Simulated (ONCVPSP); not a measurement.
# What the settings do to the ONCV potential of Np (Z = 93)

Base potential:

```
Element                 : neptunium (Np)
Generator               : ONCVPSP 4.0.1
Type                    : optimised norm-conserving Vanderbilt (ONCV)
Functional              : PBE
Relativity              : scalar-relativistic
Frozen core             : [Xe] 4f14
Valence charge          : 25
Reference configuration : 5d10 5f4 6s2 6p6 6d1 7s1 (charge +1)
Partial waves           : 6s+7s: rc 2.05 bohr, ncon 3, nbas 6, qcut 5.8 1/bohr, 2 projectors; 6p: rc 1.70 bohr, ncon 3, nbas 8, qcut 5.8 1/bohr, 1 projector; 5d+6d: rc 1.45 bohr, ncon 4, nbas 9, qcut 12.8 1/bohr, 2 projectors; 5f: rc 1.20 bohr, ncon 4, nbas 8, qcut 8.4 1/bohr, local
Local potential         : the f channel
Core correction         : Teter function, parameters optimised by the program
```

All-electron outer shells of the reference configuration (PBE, scalar-relativistic, ld1.x):

```json
{"shell": "5p", "level (eV)": "-223.52", "outermost node (bohr)": "0.40", "outermost maximum (bohr)": "0.69"}
{"shell": "5d", "level (eV)": "-110.81", "outermost node (bohr)": "0.42", "outermost maximum (bohr)": "0.78"}
{"shell": "6s", "level (eV)": "-56.13", "outermost node (bohr)": "0.76", "outermost maximum (bohr)": "1.32"}
{"shell": "6p", "level (eV)": "-30.17", "outermost node (bohr)": "0.87", "outermost maximum (bohr)": "1.58"}
{"shell": "5f", "level (eV)": "-10.42", "outermost node (bohr)": "0.43", "outermost maximum (bohr)": "1.02"}
{"shell": "7s", "level (eV)": "-9.45", "outermost node (bohr)": "1.70", "outermost maximum (bohr)": "3.25"}
{"shell": "6d", "level (eV)": "-7.90", "outermost node (bohr)": "1.05", "outermost maximum (bohr)": "2.29"}
```

Cutoffs, loose and tight: the cutoffs (Ha) at which the residual kinetic energy of the hardest occupied pseudo-wave falls to 1 and 0.1 mHa per electron. They do not see the model core or the augmentation charge, which bear on the density cutoff. Test errors are all-electron minus pseudo excitation energies from the reference, over the configurations 5d10 5f4 6s2 6p6 6d1 7s2; 5d10 5f4 6s2 6p6 6d1 7s0; 5d10 5f4 6s2 6p6 6d0 7s0; 5d10 5f5 6s2 6p6 6d0 7s2. A dash means not determined; rows that change the core or the reference have their own tests. The largest error is taken over the tests solved by every variant that gives reliable tests at all: 5d10 5f4 6s2 6p6 6d0 7s0; 5d10 5f4 6s2 6p6 6d1 7s0; 5d10 5f4 6s2 6p6 6d1 7s2.

A true bound ghost makes a file unfit for plane-wave use even where its test errors are small: the radial tests pick states by their node count and pass the ghost by.

| change | outcome | cutoff, loose | cutoff, tight | bound ghosts | GHOST(+) flags above zero | largest test error (meV) |
| --- | --- | --- | --- | --- | --- | --- |
| base | generated | 172 Ha | 197 Ha | p | s | -13 |
| functional LDA (Perdew-Wang 92) | generated | 172 Ha | 197 Ha | p | s | -14 |
| all radii but the core radius scaled by about 1.05 (s 2.14, p 1.78, d 1.52, f 1.26 bohr) | generated | 154 Ha | 178 Ha | p | s | -14 |
| core correction Teter function, fcfact 4.75, rcfact 1.35 | generated | 172 Ha | 197 Ha | p | s | -13 |
| d: rc 1.42 | generated | 172 Ha | 197 Ha | p | s | -13 |

Question: What comes out with this change to the base: f: nproj 1; local potential polynomial inside 0.85 bohr (lpopt 5, dvloc0 -1 Ha)?

Answer: outcome: generated; cutoff, loose: 172 Ha; cutoff, tight: 197 Ha; bound ghosts: s, p; GHOST(+) flags above zero: s; largest test error (meV): -12.

Question: What comes out with this change to the base: d: qcut 17?

Answer: outcome: failed: oncvpsp: lschvkbb ERROR 4 2 100. Cause: the bound-state solver with the separable projectors failed.

Question: What comes out with this change to the base: p: qcut 7.3?

Answer: outcome: failed: ERROR pspot: first pseudo wave function has node, program will stop. Cause: the optimised pseudo-wave of the first projector has a node, so the radial equation cannot be inverted for a potential.

Run times: 8 timed runs behind this (2 unconverged or failed) lasted 0.51 to 9.1 s of wall time each (median 8.3 s), on one thread (processor not recorded).
